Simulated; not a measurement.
Results of a calculation; reference values are marked as such.
Problem. The fermium ion Fm19+, configuration [Hg] 5f1. Level of theory: Dirac Kohn-Sham, Slater X-alpha with alpha = 0.848, spin-unpolarised, spherical densities, point nucleus; open shells fill j = l - 1/2 first (a radial shooting solver on a logarithmic mesh with Libxc functionals). Some entries of the table are withheld. Estimate them.

| orbital | occ. | eigenvalue (hartree) | <r^2> (bohr^2) | <1/r> (bohr^-1) |
|---|---|---|---|---|
| 1s1/2 | 2 | -5263.734 | 0.0002038 | 145.0 |
| 2s1/2 | 2 | -1030.193 | 0.002957 | 37.40 |
| 2p1/2 | 2 | -996.7303 | 0.001996 | 37.23 |
| 2p3/2 | 4 | -780.5665 | 0.003151 | 25.15 |
| 3s1/2 | 2 | -279.0584 | 0.01921 | 13.44 |
| 3p1/2 | 2 | -263.8249 | 0.01710 | (1) |
| 3p3/2 | 4 | -212.8285 | 0.02310 | (2) |
| 3d3/2 | 4 | -189.5728 | 0.01713 | 10.00 |
| 3d5/2 | 6 | -179.7722 | 0.01869 | 9.420 |
| 4s1/2 | 2 | -86.02696 | 0.08720 | 5.775 |
| 4p1/2 | 2 | -78.98780 | 0.08598 | 5.655 |
| 4p3/2 | 4 | -65.03207 | 0.1113 | 4.552 |
| 4d3/2 | 4 | -54.11361 | 0.1079 | 4.385 |
| 4d5/2 | 6 | -51.62585 | 0.1155 | 4.179 |
| 4f5/2 | 6 | -37.23991 | 0.1033 | 3.951 |
| 4f7/2 | 8 | -36.54039 | 0.1067 | 3.874 |
| 5s1/2 | 2 | -31.32117 | 0.3437 | 2.674 |
| 5p1/2 | 2 | -28.36015 | 0.3623 | 2.568 |
| 5p3/2 | 4 | -24.49200 | 0.4569 | 2.164 |
| 5d3/2 | 4 | -20.08474 | 0.5171 | 1.991 |
| 5d5/2 | 6 | -19.45647 | 0.5477 | 1.917 |
| 6s1/2 | 2 | -14.96992 | 1.156 | 1.383 |
| 5f5/2 | 1 | (3) | 0.6933 | 1.646 |
| 5f7/2 | 0 | (4) | 0.7095 | 1.623 |

Solution. 
(1) 3p1/2 <1/r> (bohr^-1): 13.31
(2) 3p3/2 <1/r> (bohr^-1): 10.10
(3) 5f5/2 eigenvalue (hartree): -14.19987
(4) 5f7/2 eigenvalue (hartree): -14.05775

Run time: the calculation behind this needed 0.26 s (wall time) on one thread (processor not recorded).
